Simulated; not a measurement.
Fm II, configuration [Rn] 5f11 6d1 7p1 (not the ground configuration).

Method: Dirac Kohn-Sham, PBE, spin-unpolarised, spherical densities, finite nucleus; open shells fill j = l - 1/2 first; Fermi nuclear charge, rms radius 5.89 fm (estimated from 0.836 A^(1/3) + 0.57 fm); computed with a radial shooting solver on a logarithmic mesh with Libxc functionals.

Energy parts (eV):
| part | energy |
|---|---|
| total | -949150.16 |
| kinetic | 1221544.62 |
| electron-nucleus | -2504134.10 |
| Hartree | 348688.52 |
| exchange-correlation | -15249.20 |

Orbitals (lengths in bohr, moments of r in powers of bohr; <r^-3> diverges for s and p1/2):
orbital  occ.  eigenvalue (eV)      <r^2>   <1/r>       <r^4>  <r^-3>  small-component weight
1s1/2       2        -142149.5  0.0002052   143.4   1.242e-07       -                1.55e-01
2s1/2       2        -27438.41   0.002977   37.02  0.00001609       -                3.72e-02
2p1/2       2        -26578.42   0.002004   37.10   8.904e-06       -                3.75e-02
2p3/2       4        -20732.32   0.003160   25.12  0.00001968   48060                3.05e-02
3s1/2       2        -7113.863    0.01934   13.32   0.0005712       -                1.29e-02
3p1/2       2        -6710.826    0.01719   13.26   0.0004749       -                1.29e-02
3p3/2       4        -5334.694    0.02321   10.07   0.0008437   12370                1.08e-02
3d3/2       4        -4699.181    0.01722   9.977   0.0005221    2221                1.07e-02
3d5/2       6        -4434.750    0.01880   9.396   0.0006114    1620                1.03e-02
4s1/2       2        -1905.135    0.08818   5.717     0.01112       -                4.85e-03
4p1/2       2        -1716.784    0.08689   5.614     0.01105       -                4.75e-03
4p3/2       4        -1343.218     0.1125   4.524     0.01838    3419                3.95e-03
4d3/2       4        -1045.500     0.1095   4.352     0.01836   586.6                3.74e-03
4d5/2       6        -979.1691     0.1173   4.147     0.02098   414.9                3.55e-03
4f5/2       6        -586.8849     0.1061   3.909     0.01953   107.6                3.21e-03
4f7/2       8        -568.4617     0.1097   3.832     0.02080   99.50                3.13e-03
5s1/2       2        -446.5372     0.3603   2.595      0.1813       -                1.68e-03
5p1/2       2        -368.5373     0.3835   2.485      0.2087       -                1.58e-03
5p3/2       4        -271.7789     0.4971   2.068      0.3516   880.2                1.28e-03
5d3/2       4        -157.4103     0.6001   1.850      0.5399   129.6                1.06e-03
5d5/2       6        -143.0653     0.6467   1.767      0.6288   89.89                9.95e-04
5f5/2       6         -18.1017      1.373   1.259       4.038   12.69                5.42e-04
5f7/2       5         -16.0419      1.477   1.220       4.818   11.33                5.14e-04
6s1/2       2         -71.0997      1.735   1.084       4.337       -                4.12e-04
6p1/2       2         -47.6085      2.150  0.9650       6.913       -                3.32e-04
6p3/2       4         -32.2877      3.072  0.7825       14.39   128.6                2.30e-04
6d3/2       1          -8.7817      8.117  0.4902       121.3   7.696                8.66e-05
6d5/2       0          -7.9770      9.306  0.4562       159.2   4.856                7.45e-05
7p1/2       1          -7.1012      19.29  0.2999       566.2       -                3.36e-05
7p3/2       0          -5.7892      26.17  0.2552        1020   11.69                2.54e-05

The highest occupied level is 7p1/2 at -7.101 eV. The configuration is held as typed, so some empty levels lie below it. Summed over all electrons, <r^2> = 76.68 bohr^2, which gives a Langevin (diamagnetic) susceptibility term of -60.7 x 10^-6 cm^3/mol. The density falls to 0.001 e/bohr^3 at r = 4.75 bohr.

Timing: the run behind this took 0.22 s of wall time on one thread (processor not recorded).
